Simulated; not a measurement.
Question: The mean radii <r> (bohr) of the occupied orbitals of an atom or ion are listed with their occupations. All-electron calculation, Dirac Kohn-Sham, relativistic LDA (MacDonald-Vosko exchange, VWN5 correlation), spin-unpolarised, spherical densities, finite nucleus; Fermi nuclear charge, rms radius of each element as measured or else 0.836 A^(1/3) + 0.57 fm. Program: a radial shooting solver on a logarithmic mesh with Libxc functionals.

orbital  occ.      <r>
1s1/2       2  0.01512
2s1/2       2  0.06280
2p1/2       2  0.05125
2p3/2       4  0.06062
3s1/2       2   0.1620
3p1/2       2   0.1525
3p3/2       4   0.1688
3d3/2       4   0.1460
3d5/2       6   0.1509
4s1/2       2   0.3320
4p1/2       2   0.3280
4p3/2       4   0.3536
4d3/2       4   0.3418
4d5/2       3   0.3489

Name the element and its charge. Open shells, if any, fill j = l - 1/2 first.

Answer: Z = 86, radon, charge +43: Rn43+ in [Kr] 4d7. The 1s radius gives Z: for a bare nucleus <r> = (2 gamma + 1)/(2Z) with gamma = sqrt(1 - (Z/c)^2), 0.01487 bohr for Z = 86, and screening makes it slightly larger (0.01512 here). The occupations add up to 43, and the charge is Z minus that.

The run behind this took 0.11 s of wall time on one thread (processor not recorded).
